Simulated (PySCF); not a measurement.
A species of formula C4H4F2O has this rotational fingerprint, computed with PBE0-D3(BJ)/def2-SVP geometry optimisation, gas phase in PySCF 2.14.0:

* Rotational constants: A = 4078, B = 1629, C = 1232 MHz
* Dipole components: |μa| = 0.33 D, |μb| = 2.31 D, |μc| = 1.14 D
* Inertial defect: -23.85 u·Å²
* κ: -0.72

**Question.** Which structure is it? (One computed conformer of each.)
A. `[CH3:1][O:2][C:3]([F:4])=[C:5]=[CH:6][F:7]` with C1–O2–C3–F4 179°
B. `[CH3:1][O:2][C:3]1=[C:4]([F:5])[C@@H:6]1[F:7]` with C1–O2–C3–C4 179°
C. `[CH2:1]=[CH:2][O:3][CH:4]=[C:5]([F:6])[F:7]` with C1–C2–O3–C4 -10°, C2–O3–C4–C5 131°

**Answer.** A. It is COC(F)=C=CF, an asymmetric top, point group C1. The candidates at the same level (rigid rotor, commonest isotopes):

| SMILES | A (MHz) | B (MHz) | C (MHz) | μa (D) | μb (D) | μc (D) | Δ (u·Å²) | point group | rotor |
| --- | --- | --- | --- | --- | --- | --- | --- | --- | --- |
| COC(F)=C=CF | 4078 | 1629 | 1232 | 0.33 | 2.31 | 1.14 | -23.85 | C1 | asymmetric top |
| COC1=C(F)[C@@H]1F | 3821 | 1981 | 1376 | 2.53 | 0.18 | 1.28 | -20.02 | C1 | asymmetric top |
| C=COC=C(F)F | 6267 | 1447 | 1298 | 1.07 | 0.83 | 0.14 | -40.55 | C1 | near-prolate asymmetric top |

`C=COC=C(F)F` has A 54 % too high; `COC1=C(F)[C@@H]1F` has B 22 % too high. No structure here is proved a minimum.

Run times: 3 timed runs behind this (PBE0-D3(BJ)/def2-SVP geometry optimisation; inputs of 11 atoms) took 46 to 85 s of wall time each, on one thread of Arm Neoverse V1 (where recorded). Some hosts were shared with other jobs.
